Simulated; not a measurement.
Reactions of `[SiH3][SiH]1NC[SiH2]1`.

Computed with an electronic-structure code on PBE0-D4/def2-TZVP structures; ΔE is electronic, products minus reactants. CBS: MP2 limit from def2 TZ/QZ plus the TZ coupled-cluster correction, frozen cores. def2 core potentials past Kr. For In outer-core shells are correlated without core-valence functions, which leaves a few kJ/mol of doubt a bond. One conformer a species, not always the lowest.

Question: Order these by ΔE at CCSD(T)/CBS, lowest first. (An estimate is asked.)
A. `[SiH3][SiH]1NC[SiH2]1` + `O=CO[SiH3]` → `O=C([SiH3])O[SiH3]` + `C1N[SiH2][SiH2]1`
B. `[SiH3][SiH]1NC[SiH2]1` + `[CH3][In]([OH])[F]` → `[CH3][In]([F])[O][SiH3]` + `C1N[SiH2][SiH2]1`
C. `[SiH3][SiH]1NC[SiH2]1` + `C=CSC` → `C=CSC[SiH3]` + `C1N[SiH2][SiH2]1`
D. `[SiH3][SiH]1NC[SiH2]1` + `N=C(O)CO` → `OC/C(O)=N\[SiH3]` + `C1N[SiH2][SiH2]1`

Answer: B (-24.9 kcal/mol), D (-10.8 kcal/mol), C (+2.1 kcal/mol), A (+4.3 kcal/mol).

Largest T1 diagnostic: 0.016, for `O=C([SiH3])O[SiH3]`.

Wall times of runs on species here: PBE0-D4/def2-TZVP vibrational analysis (5 runs), 78 s to 3.1 min each. They ran on 2 threads of Arm Neoverse V2 (where recorded), plus one NVIDIA H100 GPU for one of the runs. Some shared hosts and GPUs; development build.
